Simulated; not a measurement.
Results of a calculation; reference values are marked as such.
At44+, configuration [Kr] 4d5 (the NIST ground configuration). Level of theory: non-relativistic Kohn-Sham, PBE, spin-polarised, spherical densities, point nucleus; open shells are filled with parallel spins first (spin-orbit coupling, left out, can overturn this in heavy ions); relativity is left out, which matters for an element this heavy (a radial shooting solver on a logarithmic mesh with Libxc functionals).

Unscreened Slater integrals over Kohn-Sham orbitals (eV). They are taken over the spin-up orbitals.

\begin{tabular}{lr}
integral & value \\ \hline
F0(4d,4d) & 69.614 \\
F2(4d,4d) & 35.597 \\
F4(4d,4d) & 24.303 \\
F0(4d,4p) & 68.228 \\
F2(4d,4p) & 34.945 \\
G1(4d,4p) & 42.287 \\
G3(4d,4p) & 27.429 \\
F0(4d,4s) & 67.785 \\
G2(4d,4s) & 32.223 \\
F0(4d,3d) & 88.934 \\
F2(4d,3d) & 26.619 \\
F4(4d,3d) & 13.421 \\
G0(4d,3d) & 8.2694 \\
G2(4d,3d) & 10.676 \\
G4(4d,3d) & 8.4754 \\
F0(4p,4p) & 67.167 \\
F2(4p,4p) & 35.105 \\
F0(4p,4s) & 66.756 \\
G1(4p,4s) & 44.908 \\
F0(4p,3d) & 85.453 \\
F2(4p,3d) & 24.100 \\
G1(4p,3d) & 7.7574 \\
G3(4p,3d) & 7.8241 \\
F0(4s,4s) & 66.399 \\
F0(4s,3d) & 84.193 \\
G2(4s,3d) & 7.3371 \\
F0(3d,3d) & 161.32 \\
F2(3d,3d) & 83.085 \\
F4(3d,3d) & 53.665 \\
\end{tabular}

Derived for the open shells (J is the average intra-shell exchange parameter used in DFT+U). 4d: Racah B = F2/49 - 5 F4/441 = 0.4509 eV, C = 35 F4/441 = 1.929 eV, C/B = 4.28, F4/F2 = 0.683, J = (F2 + F4)/14 = 4.279 eV.

The calculation behind this took 0.19 s on one thread (processor not recorded).
